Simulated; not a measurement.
A search over several starts for the lowest SCF solution of Pt(allyl)Cl(PH3) (C3H8ClPPt) at the given spin, in a small basis.

```yaml
crystal:
  periodic: [false, false, false]
  atoms:
    - {symbol: Pt, position_ang: [0.339283, 0.114705, -0.406170]}
    - {symbol: C, position_ang: [1.714614, 0.351212, 1.278990]}
    - {symbol: C, position_ang: [0.658813, -0.531351, 1.617208]}
    - {symbol: C, position_ang: [-0.686557, -0.078257, 1.487171]}
    - {symbol: H, position_ang: [1.636075, 1.420822, 1.501851]}
    - {symbol: H, position_ang: [2.729433, -0.040730, 1.179425]}
    - {symbol: H, position_ang: [0.861863, -1.603522, 1.715094]}
    - {symbol: H, position_ang: [-0.947423, 0.946239, 1.777207]}
    - {symbol: H, position_ang: [-1.493067, -0.808584, 1.600467]}
    - {symbol: Cl, position_ang: [1.788883, 0.645508, -2.223629]}
    - {symbol: P, position_ang: [-1.310505, -0.071878, -2.010263]}
    - {symbol: H, position_ang: [-1.064518, -0.989344, -3.059134]}
    - {symbol: H, position_ang: [-1.584578, 1.088336, -2.774169]}
    - {symbol: H, position_ang: [-2.642325, -0.443167, -1.684038]}
basis:
  gaussian: {orbitals: def2-SVP}
magnetization: {spin_polarized: true, initial_magnetization: 0}
hamiltonian: {xc: pbe0, dispersion: d4}
output: {orbitals: {seedname: orbitals}}
```

```sh
$ dft run in.yaml --threads 4 --pin off --events-out ev --progress --plain --max-ram 8704MiB
```

It prints (some lines left out):

```
Functional definition: PBE0
1500 factors; integrals over basis functions are off by at most 1.5e-3 eV
mean field evaluation 1: about -28274.8658 eV, gradient 3.4e1 eV
mean field evaluation 2: about -28268.6534 eV, gradient 4.9e1 eV
mean field evaluation 4: about -28280.8250 eV, gradient 2.9e0 eV
mean field evaluation 8: about -28281.2583 eV, gradient 6.8e-1 eV
mean field evaluation 16: about -28281.2617 eV, gradient 9.0e-4 eV
mean field -28281.26174821 eV, -1039.3171995190 hartree, gradient 2.0e-5 eV, S^2 0.000000; 0 other end points of the search recorded, 0 dependent functions left out
reference -28281.26178631 eV, -1039.3172009191 hartree; 38, 38 occupied and 112, 112 virtual orbitals, 1500 factors
Total energy: -28281.63477913 eV, -1039.3309081526 hartree
```

Run time 9.5 s (4 threads of Arm Neoverse N1 on a shared host), peak host memory 0.65 GiB.

In the def2 sets Pt takes a core potential; there is no spin–orbit coupling.
